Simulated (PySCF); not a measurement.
Choosing a molecule for a target property.

All species are isolated and taken at one optimised geometry, non-relativistic unless stated; the electronic structure was computed with PySCF and density fitting.

Dipoles, sizes and rotational constants follow the conformer. The torsions of the flexible species, by atom-mapped SMILES:
- `[O:1]=[C:2]([OH:3])[c:4]1[cH:5][cH:6][o:7][cH:8]1`: O1–C2–C4–C5 180°, H–O3–C2–O1 0°
- `[CH2:1]=[CH:2][C:3]1=[C:4]([O:5][CH3:6])[PH:7]1`: C1–C2–C3–C4 180°, C3–C4–O5–C6 176°
- `[CH3:1][CH2:2][CH2:3][CH2:4][O:5][SiH3:6]`: C1–C2–C3–C4 179°, C2–C3–C4–O5 -64°, C3–C4–O5–Si6 173°
- `[OH:1][Si:2]1([O:3][SiH3:4])[S:5][CH:6]=[CH:7][S:8]1`: O1–Si2–O3–Si4 21°, H–O1–Si2–O3 179°
- `[O:1]=[C:2]([OH:3])[c:4]1[cH:5][cH:6][cH:7][o:8]1`: O1–C2–C4–C5 0°, H–O3–C2–O1 0°

Problem. Wanted: HOMO–LUMO gap below 8.3 eV (CAM-B3LYP/def2-SVPD) and lowest triplet excitation (Tamm–Dancoff) below 3.2 eV (TDA CAM-B3LYP/def2-SVPD), at GFN2-xTB geometries. Which candidate meets both?
A. `p1cc(ncc1)F`
B. `CCCCO[SiH3]`
C. `O=C(O)c1ccoc1`
D. `C=CC1PC=1OC`

Solution. D. Computed values:
```csv
species,HOMO–LUMO gap,lowest triplet excitation (Tamm–Dancoff)
C=CC1PC=1OC,7.40 eV,2.96 eV
p1cc(ncc1)F,8.05 eV,3.50 eV
O=C(O)c1ccoc1,8.46 eV,3.75 eV
CCCCO[SiH3],10.56 eV,6.79 eV
```

Problem. Wanted: static isotropic polarisability between 77 au and 100 au (CAM-B3LYP/def2-SVPD) and electronic spatial extent ⟨r²⟩ about the centre of nuclear charge above 860 bohr² (CAM-B3LYP/def2-SVPD), at GFN2-xTB geometries. Which candidate meets both?
A. `O=C(O)c1ccoc1`
B. `Fc1cpccn1`
C. `C=CC1=C(OC)P1`
D. `C#C[Si@H]1C/C(=C/F)C1=C`
E. `O=[P@H]1C(=CC=C1)C`
F. `O[Si]1(O[SiH3])SC=CS1`
G. `O=C(O)C1=CC=CO1`

Solution. C. Computed values:
| species | static isotropic polarisability | electronic spatial extent ⟨r²⟩ about the centre of nuclear charge |
| --- | --- | --- |
| O=C(O)c1ccoc1 | 65.7 au | 901 bohr² |
| O=C(O)C1=CC=CO1 | 68.5 au | 879 bohr² |
| Fc1cpccn1 | 73.9 au | 770 bohr² |
| O=[P@H]1C(=CC=C1)C | 79.5 au | 831 bohr² |
| C=CC1=C(OC)P1 | 94.8 au | 1123 bohr² |
| C#C[Si@H]1C/C(=C/F)C1=C | 107.0 au | 1618 bohr² |
| O[Si]1(O[SiH3])SC=CS1 | 112.8 au | 1890 bohr² |

Problem. Wanted: dipole moment between 2 D and 4 D (CAM-B3LYP/def2-SVPD) and smallest rotational constant below 1.3 GHz (GFN2-xTB), at GFN2-xTB geometries. Which candidate meets both?
A. `CC1=CC=C[P@H]1=O`
B. `C=CC1=C(OC)P1`
C. `C#C[Si@H]1C/C(=C/F)C1=C`
D. `Fc1cpccn1`
E. `O=C(O)c1ccoc1`

Solution. E. Computed values:
| species | dipole moment | smallest rotational constant |
| --- | --- | --- |
| C=CC1=C(OC)P1 | 1.52 D | 1.026 GHz |
| C#C[Si@H]1C/C(=C/F)C1=C | 1.72 D | 0.702 GHz |
| O=C(O)c1ccoc1 | 2.12 D | 1.208 GHz |
| Fc1cpccn1 | 2.49 D | 1.402 GHz |
| CC1=CC=C[P@H]1=O | 4.58 D | 1.494 GHz |

Problem. Wanted: HOMO energy above -8 eV (CAM-B3LYP/def2-SVPD) and lowest singlet excitation above 4.9 eV (TDDFT CAM-B3LYP/def2-SVPD), at GFN2-xTB geometries. Which candidate meets both?
A. `O=C(O)c1ccoc1`
B. `Fc1cpccn1`
C. `C=CC1=C(OC)P1`
D. `C=C1/C(=C/F)[SiH2][C@H]1C#C`
E. `F/C=C1/C[Si@H](C#C)C1=C`
F. `CC1=CC=C[P@H]1=O`

Solution. E. Computed values:
```
                    species  HOMO energy  lowest singlet excitation
                  Fc1cpccn1     -9.37 eV                    4.62 eV
              O=C(O)c1ccoc1     -8.50 eV                    5.40 eV
           CC1=CC=C[P@H]1=O     -8.37 eV                    4.08 eV
C=C1/C(=C/F)[SiH2][C@H]1C#C     -8.05 eV                    4.98 eV
    F/C=C1/C[Si@H](C#C)C1=C     -7.94 eV                    5.08 eV
              C=CC1=C(OC)P1     -7.16 eV                    4.72 eV
```

Run times: 9 timed runs behind this (TDDFT CAM-B3LYP/def2-SVPD; inputs of 10 to 18 atoms) took 36 s to 2.2 min of wall time each (median 45 s), on one thread of various AMD EPYC and Arm Neoverse processors (where recorded). Some hosts were shared with other jobs.
